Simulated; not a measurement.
Reactions of CH$_{6}$GeOSi (`[CH3][Ge][O][SiH3]`).

Calculated with an electronic-structure code (gas phase, PBE0-D4/def2-TZVP geometries, no zero-point term in ΔE). CBS: MP2 limit from def2 TZ/QZ plus the TZ coupled-cluster correction, frozen cores. This one scheme is used for every species. For Br, Ge outer-core shells are correlated without core-valence functions, which leaves a few kJ/mol of doubt a bond. Scalar relativity is left out up to krypton. Each species was taken in one conformer, which may not be the lowest.

Problem. Order these by ΔE at CCSD(T)/CBS, lowest first. (Best estimate.)
A. `[CH3][Ge][O][SiH3]` → `O=[CH][GeH2][SiH3]`
B. `[CH3][Ge][O][SiH3]` + H₂ → `[SiH3][O][GeH]` + CH₄
C. `[CH3][Ge][O][SiH3]` + NH₃ → `[CH3][Ge][NH2]` + silanol
D. `[CH3][Ge][O][SiH3]` + H₂ → `[CH3][GeH]` + silanol
E. `[CH3][Ge][O][SiH3]` + `N=CCl` → `[SiH3]/N=C/Cl` + `[CH3][Ge][OH]`
F. `[CH3][Ge][O][SiH3]` + HBr → `[CH3][Ge][Br]` + silanol
G. `[CH3][Ge][O][SiH3]` → `[CH3][GeH]1[O][SiH2]1`
H. `[CH3][Ge][O][SiH3]` → `[SiH3][CH]1[O][GeH2]1`

Solution. F (-9.2 kcal/mol), B (-4.3 kcal/mol), C (+5.8 kcal/mol), E (+12.8 kcal/mol), G (+17.8 kcal/mol), D (+22.0 kcal/mol), A (+54.9 kcal/mol), H (+65.5 kcal/mol).

Largest T1 diagnostic: 0.015, for `O=[CH][GeH2][SiH3]`.

Wall-clock times of runs on species here (2 to 10 atoms): PBE0-D4/def2-TZVP relaxation (16 runs), 0.15 to 70 s each; PBE0-D4/def2-TZVP vibrational analysis (14 runs), 0.15 s to 7.9 min each. They ran on 2 to 4 threads of various AMD EPYC and Arm Neoverse processors (where recorded). Some hosts were shared, so the times are rough. The program was a development build.
